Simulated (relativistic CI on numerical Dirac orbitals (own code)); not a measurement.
Calculated at this level of theory: Dirac-Coulomb-Breit CI, orbitals from a KLI potential per configuration, model QED (radiative potential, 1s self-energy scaled to tabulated hydrogen-like ionisation energies), unscaled Slater integrals (own radial code, finite nucleus).

The strongest absorption lines from the ground level of an ion, among the configurations computed and to levels below about 23400 eV (vacuum wavelength in Å, gf): 0.5860 (0.23), 0.7374 (0.23), 0.7498 (1), 0.7804 (0.3), 0.8055 (0.031), 3.4934 (0.36).

Task: Which ion is it?
A. Fr81+
B. Md95+
C. Fr83+
D. Fr79+

Result: A. Fr81+ has 6 electrons and the ground level 2s²2p² ³P0; the strongest line goes to 2s²2p3d ³D°1. The pattern of lines fixes the number of electrons, and along that sequence the line energies rise steadily with the charge (about as its square where n changes within one kind of shell, about linearly where n is kept but much faster in heavy ions where fine structure, which grows about as Z⁴, sets the gap, and irregularly where shells cross), which fixes Z. Configurations outside the model, such as inner-shell arrays, can give stronger lines. At this charge energies of transitions that change n are usually good to better than 1 %, and those within a shell (Δn = 0) to a few per cent.

LS names give the leading component of a level, which can be under half, so a name can repeat, a term be missing and a line seem to break the LS rules.

The calculation behind this took 0.79 s (wall time) on one thread (processor not recorded).
